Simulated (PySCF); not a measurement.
Al2F4H2, neutral, multiplicity 1. Atoms are numbered in the order given.

```xyz
8

Al     0.0000     0.0000     1.2650
Al     0.0000     0.0000    -1.2650
H      1.1805     0.0000     0.0000
F      0.0000     1.4568     2.0412
F      0.0000    -1.4568     2.0412
H     -1.1805     0.0000     0.0000
F      0.0000     1.4568    -2.0412
F      0.0000    -1.4568    -2.0412
```
Charge 0, spin multiplicity 1.

Coordinates come from a PBE0-D3(BJ)/def2-SVP optimisation. The isomer is the one that the SMILES or the coordinates give; other isomers of the formula were not compared.

Computed with PBE/def2-TZVP run with PySCF.

ESP charges are fitted to the potential on shells at 1.4 to 2.0 van der Waals radii. Atomic charges (e):

```
atom    IAO  ESP fit  Mulliken  Löwdin
----  -----  -------  --------  ------
Al1    1.31     1.05      0.62   -0.12
Al2    1.31     1.05      0.62   -0.12
H3    -0.23    -0.22     -0.05    0.08
F4    -0.54    -0.42     -0.28    0.02
F5    -0.54    -0.42     -0.28    0.02
H6    -0.23    -0.22     -0.05    0.08
F7    -0.54    -0.42     -0.28    0.02
F8    -0.54    -0.42     -0.28    0.02
```
